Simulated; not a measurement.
Question: These are the eigenvalues of the occupied orbitals of an atom or ion with whole-number occupations (eV). Method: Dirac Kohn-Sham, LDA (Slater exchange, Perdew-Wang correlation), spin-unpolarised, spherical densities, finite nucleus; Fermi nuclear charge, rms radius of each element as measured or else 0.836 A^(1/3) + 0.57 fm; computed with a radial shooting solver on a logarithmic mesh with Libxc functionals.

1s1/2: -173354.0
2s1/2: -34602.91
2p1/2: -33664.05
2p3/2: -24841.66
3s1/2: -9170.422
3p1/2: -8714.741
3p3/2: -6599.977
3d3/2: -5880.976
3d5/2: -5502.791
4s1/2: -2559.505
4p1/2: -2339.398
4p3/2: -1745.769
4d3/2: -1400.411
4d5/2: -1300.846
4f5/2: -846.1193
4f7/2: -817.2840
5s1/2: -636.9990
5p1/2: -540.7273
5p3/2: -375.2769
5d3/2: -234.6036
5d5/2: -210.7412
6s1/2: -107.6794
6p1/2: -75.2284
5f5/2: -48.5265
6p3/2: -44.4547
5f7/2: -44.0221
7s1/2: -9.8755
6d3/2: -9.4061
6d5/2: -7.2926
7p1/2: -4.0650
7p3/2: -1.9511

Which element is it, and in what charge state? The configuration may be excited. Open shells, if any, are shared by 2j + 1.

Answer: Z = 108, hassium, charge 0: Hs in [Rn] 5f14 6d5 7s2 7p1. The list shows which subshells hold electrons but not how many an open one holds; the 1s level, -6370.6 hartree, gives Z - s = 112.9 by -(Z - s)^2/2, which with screening and relativity narrows Z to a few neighbours, and the depths of the outer levels then fix element, charge and occupations together.

Cost: the run behind this took 0.33 s of wall time on one thread (processor not recorded).
